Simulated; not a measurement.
Relaxation of [H2Sb]+ (intended: bonds Sb1–H2, Sb1–H3; bond Sb1-H3 stretched by 0.5 A). Method: frozen-core CCSD(T)/def2-TZVP with def2 ECPs, restricted.

Input:
```yaml
crystal:
  periodic: [false, false, false]
  atoms:
    - { symbol: Sb, position_ang: [-0.0994, 0.9256, 0.0398] }
    - { symbol: H, position_ang: [-1.333, -0.2596, 0.0018] }
    - { symbol: H, position_ang: [1.4324, -0.666, -0.0416] }
basis:
  gaussian: { orbitals: def2-TZVP }
correlation:
  method: ccsd_t
scf:
  omitted_lower_state_checks: [cluster_reference, increment]
total_charge: 1
magnetization:
  spin_polarized: false
relax:
  f_tol: 0.004
  max_steps: 150
  escape_saddle: false
```

Output:

```
[...]
cycle   8  -8.80936438 eV  change   -1.3e-5 eV  update   1.6e-5  0.04 s
cycle   9  -8.80935940 eV  change    5.0e-6 eV  update   5.7e-6  0.04 s
cycle  10  -8.80936121 eV  change   -1.8e-6 eV  update   2.0e-6  0.05 s
perturbative tasks: 0 of 840
perturbative tasks: 42 of 840
perturbative tasks: 84 of 840
perturbative tasks: 126 of 840
perturbative tasks: 168 of 840
perturbative tasks: 210 of 840
perturbative tasks: 252 of 840
perturbative tasks: 294 of 840
perturbative tasks: 336 of 840
perturbative tasks: 378 of 840
perturbative tasks: 420 of 840
perturbative tasks: 462 of 840
perturbative tasks: 504 of 840
perturbative tasks: 546 of 840
perturbative tasks: 588 of 840
perturbative tasks: 630 of 840
perturbative tasks: 672 of 840
perturbative tasks: 714 of 840
perturbative tasks: 756 of 840
perturbative tasks: 798 of 840
perturbative correction -0.19860834 eV, -0.0072987218 hartree
the calculation of the forces begins
relax step   4: F+E_penalty+E_count = -6542.49111229 eV  Δ(F+E_penalty+E_count) = -1.028e-1 eV  max|allowed force component| = 2.335e-1 eV/Å  Δτ_max = 0.0947 Å  (32 SCF iters, accepted)
these checks for a lower state are left out or cut short: starts, cluster_reference, orbital_swaps, neighbouring_geometries, increment
integrals: 0.03 GiB planned
623 factors; integrals over basis functions are off by at most 1.2e-3 eV
mean field: 0.10 GiB planned
mean field -6533.48533404 eV, -240.1011574706 hartree, gradient 6.8e-7 eV, S^2 0.000000; 0 other end points of the search recorded, 0 dependent functions left out; unrestricted orbitals would lower it
4 core orbitals not correlated
reference -6533.48533404 eV, -240.1011574706 hartree; 8, 8 occupied and 50, 50 virtual orbitals, 623 factors
densities: 0.16 GiB planned
second order -8.57791525 eV of doubles, -0.00000000 eV of singles
coupled cluster: 0.13 GiB planned
cycle   1  -8.52231767 eV  change    5.6e-2 eV  update   7.0e-2  0.05 s
cycle   2  -8.79312247 eV  change   -2.7e-1 eV  update   2.4e-2  0.05 s
cycle   3  -8.81426405 eV  change   -2.1e-2 eV  update   9.6e-3  0.05 s
cycle   4  -8.81155498 eV  change    2.7e-3 eV  update   2.6e-3  0.05 s
cycle   5  -8.81219981 eV  change   -6.4e-4 eV  update   7.1e-4  0.05 s
cycle   6  -8.81197440 eV  change    2.3e-4 eV  update   2.3e-4  0.05 s
cycle   7  -8.81198672 eV  change   -1.2e-5 eV  update   6.0e-5  0.05 s
cycle   8  -8.81199896 eV  change   -1.2e-5 eV  update   1.5e-5  0.05 s
cycle   9  -8.81199452 eV  change    4.4e-6 eV  update   5.3e-6  0.05 s
cycle  10  -8.81199596 eV  change   -1.4e-6 eV  update   1.9e-6  0.05 s
perturbative tasks: 0 of 840
perturbative tasks: 42 of 840
perturbative tasks: 84 of 840
perturbative tasks: 126 of 840
perturbative tasks: 168 of 840
perturbative tasks: 210 of 840
perturbative tasks: 252 of 840
perturbative tasks: 294 of 840
perturbative tasks: 336 of 840
perturbative tasks: 378 of 840
perturbative tasks: 420 of 840
perturbative tasks: 462 of 840
perturbative tasks: 504 of 840
perturbative tasks: 546 of 840
perturbative tasks: 588 of 840
perturbative tasks: 630 of 840
perturbative tasks: 672 of 840
perturbative tasks: 714 of 840
perturbative tasks: 756 of 840
perturbative tasks: 798 of 840
perturbative correction -0.19883207 eV, -0.0073069438 hartree
the calculation of the forces begins
relax step   5: F+E_penalty+E_count = -6542.49616207 eV  Δ(F+E_penalty+E_count) = -5.050e-3 eV  max|allowed force component| = 1.258e-1 eV/Å  Δτ_max = 0.0150 Å  (34 SCF iters, accepted)
these checks for a lower state are left out or cut short: starts, cluster_reference, orbital_swaps, neighbouring_geometries, increment
integrals: 0.03 GiB planned
623 factors; integrals over basis functions are off by at most 1.1e-3 eV
mean field: 0.10 GiB planned
mean field evaluation 64: about -6533.4830 eV, gradient 6.7e-7 eV
mean field -6533.48301757 eV, -240.1010723420 hartree, gradient 6.7e-7 eV, S^2 0.000000; 0 other end points of the search recorded, 0 dependent functions left out; unrestricted orbitals would lower it
4 core orbitals not correlated
reference -6533.48301757 eV, -240.1010723420 hartree; 8, 8 occupied and 50, 50 virtual orbitals, 623 factors
densities: 0.16 GiB planned
second order -8.58349035 eV of doubles, -0.00000000 eV of singles
coupled cluster: 0.13 GiB planned
cycle   1  -8.52676357 eV  change    5.7e-2 eV  update   7.0e-2  0.06 s
cycle   2  -8.79768659 eV  change   -2.7e-1 eV  update   2.4e-2  0.07 s
cycle   3  -8.81888019 eV  change   -2.1e-2 eV  update   9.7e-3  0.06 s
cycle   4  -8.81608273 eV  change    2.8e-3 eV  update   2.6e-3  0.05 s
cycle   5  -8.81672390 eV  change   -6.4e-4 eV  update   7.1e-4  0.05 s
cycle   6  -8.81649055 eV  change    2.3e-4 eV  update   2.2e-4  0.05 s
cycle   7  -8.81650064 eV  change   -1.0e-5 eV  update   5.7e-5  0.05 s
cycle   8  -8.81651133 eV  change   -1.1e-5 eV  update   1.4e-5  0.06 s
cycle   9  -8.81650708 eV  change    4.3e-6 eV  update   4.7e-6  0.06 s
cycle  10  -8.81650849 eV  change   -1.4e-6 eV  update   1.7e-6  0.05 s
perturbative tasks: 0 of 840
perturbative tasks: 42 of 840
perturbative tasks: 84 of 840
perturbative tasks: 126 of 840
perturbative tasks: 168 of 840
perturbative tasks: 210 of 840
perturbative tasks: 252 of 840
perturbative tasks: 294 of 840
perturbative tasks: 336 of 840
perturbative tasks: 378 of 840
perturbative tasks: 420 of 840
perturbative tasks: 462 of 840
perturbative tasks: 504 of 840
perturbative tasks: 546 of 840
perturbative tasks: 588 of 840
perturbative tasks: 630 of 840
perturbative tasks: 672 of 840
perturbative tasks: 714 of 840
perturbative tasks: 756 of 840
perturbative tasks: 798 of 840
perturbative correction -0.19917372 eV, -0.0073194993 hartree
the calculation of the forces begins
relax step   6: F+E_penalty+E_count = -6542.49869978 eV  Δ(F+E_penalty+E_count) = -2.538e-3 eV  max|allowed force component| = 3.519e-3 eV/Å  Δτ_max = 0.0225 Å  (33 SCF iters, accepted)
these checks for a lower state are left out or cut short: cluster_reference, increment
integrals: 0.03 GiB planned
623 factors; integrals over basis functions are off by at most 1.1e-3 eV
mean field: 0.10 GiB planned
mean field -6533.48301757 eV, -240.1010723420 hartree, gradient 6.7e-7 eV, S^2 0.000000; 1 other end points of the search recorded, 0 dependent functions left out; unrestricted orbitals would lower it
4 core orbitals not correlated
reference -6533.48301757 eV, -240.1010723420 hartree; 8, 8 occupied and 50, 50 virtual orbitals, 623 factors
densities: 0.16 GiB planned
second order -8.58349035 eV of doubles, -0.00000000 eV of singles
coupled cluster: 0.13 GiB planned
cycle   1  -8.52676357 eV  change    5.7e-2 eV  update   7.0e-2  0.05 s
cycle   2  -8.79768659 eV  change   -2.7e-1 eV  update   2.4e-2  0.04 s
cycle   3  -8.81888019 eV  change   -2.1e-2 eV  update   9.7e-3  0.05 s
cycle   4  -8.81608271 eV  change    2.8e-3 eV  update   2.6e-3  0.05 s
cycle   5  -8.81672391 eV  change   -6.4e-4 eV  update   7.1e-4  0.04 s
cycle   6  -8.81649058 eV  change    2.3e-4 eV  update   2.2e-4  0.05 s
cycle   7  -8.81650063 eV  change   -1.0e-5 eV  update   5.7e-5  0.04 s
cycle   8  -8.81651134 eV  change   -1.1e-5 eV  update   1.4e-5  0.04 s
cycle   9  -8.81650714 eV  change    4.2e-6 eV  update   4.7e-6  0.05 s
cycle  10  -8.81650846 eV  change   -1.3e-6 eV  update   1.7e-6  0.04 s
perturbative tasks: 0 of 840
perturbative tasks: 42 of 840
perturbative tasks: 84 of 840
perturbative tasks: 126 of 840
perturbative tasks: 168 of 840
perturbative tasks: 210 of 840
perturbative tasks: 252 of 840
perturbative tasks: 294 of 840
perturbative tasks: 336 of 840
perturbative tasks: 378 of 840
perturbative tasks: 420 of 840
perturbative tasks: 462 of 840
perturbative tasks: 504 of 840
perturbative tasks: 546 of 840
perturbative tasks: 588 of 840
perturbative tasks: 630 of 840
perturbative tasks: 672 of 840
perturbative tasks: 714 of 840
perturbative tasks: 756 of 840
perturbative tasks: 798 of 840
perturbative correction -0.19917372 eV, -0.0073194991 hartree
the calculation of the forces begins
Total energy: -6542.49869975 eV, -240.4323925509 hartree
Atom 0 at     0.070341     0.793223     0.032626 Å, force    -0.003519    -0.002417    -0.000068 eV/Å
Atom 1 at    -1.240359    -0.290613    -0.000384 Å, force     0.001455     0.002867     0.000106 eV/Å
Atom 2 at     1.170018    -0.502610    -0.032242 Å, force     0.002064    -0.000450    -0.000039 eV/Å
Dipole moment:    -0.008301    -0.094078    -0.003870 e Å
Checks for a lower state left out: cluster_reference, increment
```

Vibrations at the relaxed geometry, end of the output:

```
perturbative tasks: 126 of 840
perturbative tasks: 168 of 840
perturbative tasks: 210 of 840
perturbative tasks: 252 of 840
perturbative tasks: 294 of 840
perturbative tasks: 336 of 840
perturbative tasks: 378 of 840
perturbative tasks: 420 of 840
perturbative tasks: 462 of 840
perturbative tasks: 504 of 840
perturbative tasks: 546 of 840
perturbative tasks: 588 of 840
perturbative tasks: 630 of 840
perturbative tasks: 672 of 840
perturbative tasks: 714 of 840
perturbative tasks: 756 of 840
perturbative tasks: 798 of 840
perturbative correction -0.19912686 eV, -0.0073177771 hartree
the calculation of the forces begins
Total energy: -6542.49869939 eV, -240.4323925379 hartree
Atom 0 at     0.070341     0.793223     0.032627 Å, force    -0.003523    -0.002412    -0.000068 eV/Å
Atom 1 at    -1.240359    -0.290613    -0.000384 Å, force     0.001454     0.002866     0.000106 eV/Å
Atom 2 at     1.170018    -0.502610    -0.032242 Å, force     0.002068    -0.000454    -0.000039 eV/Å
Dipole moment:    -0.008301    -0.094078    -0.003870 e Å
Vibrations: 860.07 2014.71 2024.26 cm⁻¹, zero-point energy 0.303702 eV
Checks for a lower state left out: cluster_reference, increment
```

Outcome: the intended bonds are there; minimum. The log notes that the restricted HF determinant, a minimum among restricted ones, is lowered by spin polarisation, as is common in HF with low-lying triplets, stretched bonds or diradicals. Frozen orbitals beyond the core potentials: 4. Bonds are judged by distance (1.2 times the sum of covalent radii, 1.32 for bridging hydrogen, 1.5 where pieces are held stiffly; atoms across a flat four-ring of two O, N, S or halogen bridges, and doubly bridged s-block atoms, are not joined).
